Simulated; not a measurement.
Values are calculated unless marked as measured or tabulated.
Cf4+, 94 electrons, occupied as [Xe] 4f14 5d10 5f8 6s1 6p6 7p1 (not the ground configuration). Code: a radial shooting solver on a logarithmic mesh with Libxc functionals. Model: Dirac Kohn-Sham, PBEsol, spin-unpolarised, spherical densities, point nucleus; open shells are shared between the two j in proportion to 2j + 1.

Normalised radial functions P(r) = r R(r) (large component), r in bohr:

| r | 6s1/2 | 6p3/2 | 6d5/2 |
|---|---|---|---|
| 0.001122 | 0.0933 | 0.0021 | 0.0000 |
| 0.001546 | 0.1102 | 0.0037 | 0.0000 |
| 0.002112 | 0.1268 | 0.0064 | 0.0001 |
| 0.002908 | 0.1415 | 0.0112 | 0.0002 |
| 0.003973 | 0.1498 | 0.0190 | 0.0004 |
| 0.005427 | 0.1464 | 0.0316 | 0.0009 |
| 0.007474 | 0.1231 | 0.0516 | 0.0021 |
| 0.01021 | 0.0732 | 0.0800 | 0.0047 |
| 0.01395 | -0.0066 | 0.1171 | 0.0104 |
| 0.01921 | -0.1099 | 0.1581 | 0.0224 |
| 0.02624 | -0.1983 | 0.1847 | 0.0445 |
| 0.03585 | -0.2155 | 0.1686 | 0.0812 |
| 0.04937 | -0.0987 | 0.0748 | 0.1330 |
| 0.06745 | 0.1298 | -0.0893 | 0.1795 |
| 0.09289 | 0.3065 | -0.2387 | 0.1775 |
| 0.1269 | 0.1789 | -0.1999 | 0.0745 |
| 0.1734 | -0.2266 | 0.0814 | -0.1181 |
| 0.2388 | -0.4179 | 0.3461 | -0.2588 |
| 0.3262 | 0.0280 | 0.1731 | -0.1461 |
| 0.4456 | 0.5830 | -0.3338 | 0.1869 |
| 0.6137 | 0.3120 | -0.4825 | 0.3994 |
| 0.8383 | -0.6005 | 0.0837 | 0.1736 |
| 1.145 | -1.0892 | 0.7788 | -0.3449 |
| 1.577 | -0.7976 | 0.9345 | -0.7514 |
| 2.155 | -0.3082 | 0.5791 | -0.7552 |
| 2.967 | -0.0569 | 0.1922 | -0.4578 |
| 4.054 | -0.0046 | 0.0328 | -0.1661 |
| 5.538 | -0.0001 | 0.0022 | -0.0298 |
| 7.627 | 0.0000 | 0.0000 | -0.0019 |
| 10.42 | 0.0000 | 0.0000 | 0.0000 |

6s1/2: eigenvalue -106.62 eV, 5 radial nodes at r = 0.0136, 0.0571, 0.147, 0.322, 0.687 bohr, <r> = 1.26 bohr, 90 % of the charge inside 1.78 bohr. 6p3/2: eigenvalue -67.627 eV, 4 radial nodes at r = 0.0576, 0.161, 0.365, 0.810 bohr, <r> = 1.58 bohr, 90 % of the charge inside 2.24 bohr. 6d5/2 (empty): eigenvalue -38.340 eV, 3 radial nodes at r = 0.145, 0.378, 0.938 bohr, <r> = 2.09 bohr, 90 % of the charge inside 3.04 bohr.

Run time: the run behind this took 0.19 s of wall time on one thread (processor not recorded).
